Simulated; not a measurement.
`[BH2][Zn][F]` + `C=C=CN` → `BNC=C=C` + `[F][ZnH]` at 298.15 K and 1 bar (cleavage of the B–Zn bond).

Computed with an electronic-structure code on PBE0-D4/def2-TZVP structures; ΔE is electronic, products minus reactants. CCSD(T)/CBS is the MP2 limit (def2-TZVPP, def2-QZVPP) plus CCSD(T) − MP2 in def2-TZVPP, frozen cores. Scalar relativity is left out up to krypton. Each species was taken in one conformer, which may not be the lowest.

```
       species  CCSD(T)/CBS energy (Eh)  H − E (kJ/mol)  S (J/(mol·K))
`[BH2][Zn][F]`              -1904.16040            70.6          282.2
      `C=C=CN`               -171.79482           208.6          285.5
     `BNC=C=C`               -197.22529           244.0          310.5
    `[F][ZnH]`              -1878.79355            32.0          233.4
```

H − E and S are ideal-gas, rigid-rotor, harmonic terms from PBE0-D4/def2-TZVP, for one conformer and one mirror image of each species. 1 Eh = 2625.50 kJ/mol, R = 8.31446 J/(mol·K).

Problem. By hand: ΔE, ΔH, ΔS and ΔG.

Solution. ΔE = (-197.22529) + (-1878.79355) − (-1904.16040) − (-171.79482) = -0.06362 Eh = -167.0 kJ/mol. Δ(H − E) = 244.0 + 32.0 − 70.6 − 208.6 = -3.2, so ΔH = -170.2 kJ/mol. ΔS = 310.5 + 233.4 − 282.2 − 285.5 = -23.8 J/(mol·K). ΔG = -170.2 − 298.15 × (-23.8)/1000 = -163.1 kJ/mol.

Problem. By hand: the equilibrium constant, and the temperature at which ΔG would vanish if ΔH and ΔS stayed fixed.

Solution. log₁₀ K = −ΔG/(RT ln 10) = 28.6. ΔG = 0 at ΔH/ΔS = 7151 K, far beyond where these terms or the molecules hold.

ΔH outweighs TΔS. A doubt of 5 kJ/mol in ΔE shifts log₁₀ K by 0.9 here. Other conformers and mirror images would add mixing entropy, several J/(mol·K) or more a flexible species. These are equilibria of isolated gas molecules and say nothing of rates. Largest T1 diagnostic: 0.018 (customary marks: 0.02 for closed shells, 0.045 for open ones).

Wall-clock times of runs on species here (3 to 11 atoms): PBE0-D4/def2-TZVPP single point (4 runs), 0.81 to 3.7 s each; PBE0-D4/def2-TZVP relaxation (4 runs), 4.9 to 41 s each; MP2/def2-QZVPP single point (2 runs), 19 to 34 s each; PBE0-D4/def2-TZVP vibrational analysis (4 runs), 9.5 s to 3.3 min each; CCSD(T)/def2-TZVPP single point (2 runs), 61 s to 9.9 min each. They ran on 2 threads of various AMD EPYC and Arm Neoverse processors. The hosts were shared, so the times are rough. The program was a development build.
